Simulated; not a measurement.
All-electron atom: Cm+ in [Rn] 5f6.5 6d0.5 7s2 (fractional occupations, a model configuration).

All-electron calculation, scalar-relativistic Kohn-Sham, PBE, spin-polarised, spherical densities, point nucleus; open shells are filled with parallel spins first (spin-orbit coupling, left out, can overturn this in heavy ions). Program: a radial shooting solver on a logarithmic mesh with Libxc functionals.

Energy parts (eV):
| part | energy |
|---|---|
| total | -849691.52 |
| kinetic | 1020864.18 |
| electron-nucleus | -2169546.69 |
| Hartree | 312865.88 |
| exchange-correlation | -13874.89 |

Orbitals (lengths in bohr, moments of r in powers of bohr; r(90%) holds 90 % of the orbital's charge):
\begin{tabular}{lrrrr}
orbital & occ. & eigenvalue (eV) & <1/r> & r(90%) \\ \hline
1s up & 1 & -128995.7 & 133.4 & 0.0238 \\
1s down & 1 & -128995.7 & 133.4 & 0.0238 \\
2s up & 1 & -24530.01 & 31.43 & 0.0840 \\
2s down & 1 & -24529.98 & 31.43 & 0.0840 \\
2p up & 3 & -20034.42 & 25.51 & 0.0830 \\
2p down & 3 & -20034.39 & 25.51 & 0.0830 \\
3s up & 1 & -6288.626 & 11.53 & 0.204 \\
3s down & 1 & -6287.831 & 11.53 & 0.204 \\
3p up & 3 & -5054.564 & 9.879 & 0.215 \\
3p down & 3 & -5053.725 & 9.879 & 0.215 \\
3d up & 5 & -4060.310 & 9.117 & 0.203 \\
3d down & 5 & -4059.650 & 9.118 & 0.203 \\
4s up & 1 & -1652.634 & 5.041 & 0.427 \\
4s down & 1 & -1652.120 & 5.040 & 0.427 \\
4p up & 3 & -1250.584 & 4.376 & 0.467 \\
4p down & 3 & -1250.162 & 4.376 & 0.467 \\
4d up & 5 & -872.4977 & 3.952 & 0.495 \\
4d down & 5 & -872.0261 & 3.952 & 0.495 \\
4f up & 7 & -480.7338 & 3.613 & 0.505 \\
4f down & 7 & -479.9724 & 3.613 & 0.504 \\
5s up & 1 & -385.5607 & 2.302 & 0.864 \\
5s down & 1 & -383.0385 & 2.311 & 0.862 \\
5p up & 3 & -259.0443 & 1.970 & 0.984 \\
5p down & 3 & -255.7529 & 1.979 & 0.981 \\
5d up & 5 & -132.8087 & 1.649 & 1.17 \\
5d down & 5 & -128.8520 & 1.657 & 1.16 \\
5f up & 6.5 & -18.0921 & 1.118 & 1.87 \\
5f down & 0 & -14.1151 & 1.098 & 1.96 \\
6s up & 1 & -67.0971 & 0.9965 & 1.89 \\
6s down & 1 & -63.3126 & 0.9849 & 1.91 \\
6p up & 3 & -36.0925 & 0.7879 & 2.36 \\
6p down & 3 & -33.2567 & 0.7703 & 2.42 \\
6d up & 0.5 & -9.8125 & 0.4920 & 3.96 \\
6d down & 0 & -8.5500 & 0.4614 & 4.25 \\
7s up & 1 & -11.1325 & 0.3716 & 4.85 \\
7s down & 1 & -10.4443 & 0.3589 & 5.01 \\
\end{tabular}

The highest occupied level is 6d up at -9.813 eV. The configuration is held as typed, so some empty levels lie below it. The density falls to 0.001 e/bohr^3 at r = 4.81 bohr.

Timing: the calculation behind this took 0.44 s of wall time on one thread (processor not recorded).
